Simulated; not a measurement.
An input meant for (Br2In-mu-SH)3 (In3H3S3Br6) (charge 0, singlet; atoms displaced at random, 0.08 Å in each coordinate).

```yaml
crystal:
  periodic: [false, false, false]
  atoms:
    - {symbol: In, position_ang: [2.230014, -0.570532, -0.406973]}
    - {symbol: Br, position_ang: [4.317699, -1.810450, -0.717807]}
    - {symbol: Br, position_ang: [1.977510, 1.566775, 0.915124]}
    - {symbol: S, position_ang: [0.716994, -0.289267, -2.520939]}
    - {symbol: In, position_ang: [-0.928107, 1.511432, -1.678109]}
    - {symbol: Br, position_ang: [-3.217212, 0.530754, -2.459180]}
    - {symbol: Br, position_ang: [0.162208, 3.641198, -2.372770]}
    - {symbol: S, position_ang: [-1.307084, 1.442332, 0.918828]}
    - {symbol: In, position_ang: [-1.138634, -0.843107, 2.096633]}
    - {symbol: Br, position_ang: [-3.454678, -1.862556, 1.633375]}
    - {symbol: Br, position_ang: [0.128818, -0.586434, 4.306030]}
    - {symbol: S, position_ang: [0.614109, -2.359158, 0.671960]}
    - {symbol: H, position_ang: [1.661860, 0.748771, -2.751330]}
    - {symbol: H, position_ang: [-2.786238, 1.309758, 0.714103]}
    - {symbol: H, position_ang: [1.166740, -2.511540, 1.831917]}
basis:
  gaussian: {orbitals: STO-3G}
magnetization: {spin_polarized: true, initial_magnetization: 3}
hamiltonian: {xc: {name: r2SCAN}}
scf: {omitted_lower_state_checks: [starts]}
output: {forces: true}
```

```sh
$ dft run in.yaml --threads 2 --pin off --events-out ev --progress --plain --max-ram 32768MiB --backend cpu
```

It prints (some lines left out):

```
Error: a molecule whose nuclei and cores have a total charge of 408 cannot have a net charge of 0 together with 3 unpaired electrons
```

In this input the number of unpaired electrons doesn't fit the electron count. The input was rejected before any iteration.

Time and hardware: the calculation behind this (15 atoms in its input) lasted 0.05 s of wall time on 2 threads of AMD EPYC 7R13. The host was shared, so the time is rough. The program was a development build.
